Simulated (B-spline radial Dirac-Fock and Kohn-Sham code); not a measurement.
# L1 emission of Fm

System: the Fm atom, configuration [Rn] 5f12 7s2.

The run's input, task.json:

```json
{"items": [{
  "Z": 100,
  "q": 0,
  "cfg": [[1, 0, 2], [2, 0, 2], [2, 1, 6], [3, 0, 2], [3, 1, 6], [3, 2, 10], [4, 0, 2], [4, 1, 6], [4, 2, 10], [4, 3, 14], [5, 0, 2], [5, 1, 6], [5, 2, 10], [5, 3, 12], [6, 0, 2], [6, 1, 6], [7, 0, 2]],
  "A": 257,
  "rrms": 5.8852,
  "do": ["binding", "quiet", "decay"],
  "holes": ["K", "L1", "L2", "L3", "M1", "M2", "M3", "M4", "M5", "N1", "N2", "N3", "N4", "N5", "N6", "N7"]
}]}
```

Launch: `python xray_run.py task.json out`

The computed values come from an atomic code on a B-spline grid: independent-particle radiative and Coulomb Auger rates from relativistic LDA hole-state orbitals, with Dirac-Fock energies.

```csv
line,multipole,energy (eV),width (meV),share (%),tabulated share (%)
L1-L3,E1,6718.1,334,8.81,8.87
Lβ4 (L1-M2),E1,20799.4,1380,36.3,36.4
Lβ3 (L1-M3),E1,22169.4,938,24.8,24.6
L1-M4,E2,22830.0,76.0,2.00,2.01
L1-M5,E2,23090.3,112,2.97,2.98
Lγ2 (L1-N2),E1,25825.3,380,10.0,10.1
Lγ3 (L1-N3),E1,26200.3,313,8.26,8.24
L1-N4,E2,26513.1,13.7,0.361,0.370
L1-N5,E2,26579.7,22.1,0.584,0.597
L1-N7,E3,–,0.413,0.0109,–
L1-O2,E1,27211.1,101,2.67,2.66
Lγ4 (L1-O3),E1,27306.3,85.0,2.24,2.22
L1-O4,E2,27430.3,2.78,0.0734,–
L1-O5,E2,27444.6,4.54,0.120,–
L1-P2,E1,27547.3,17.1,0.452,–
L1-P3,E1,27562.5,12.5,0.329,–
```

The listed lines hold 100.0 % of the radiative rate. A dash stands for an energy that rests on an unreliable hole state. The radiative width is 3.79 eV in the length form and 3.83 eV in the velocity form; the two differ because the transition energies are not eigenvalue differences of the potential that gave the orbitals. Tabulated shares: Scofield radiative rates as tabulated in xraylib 4.2.
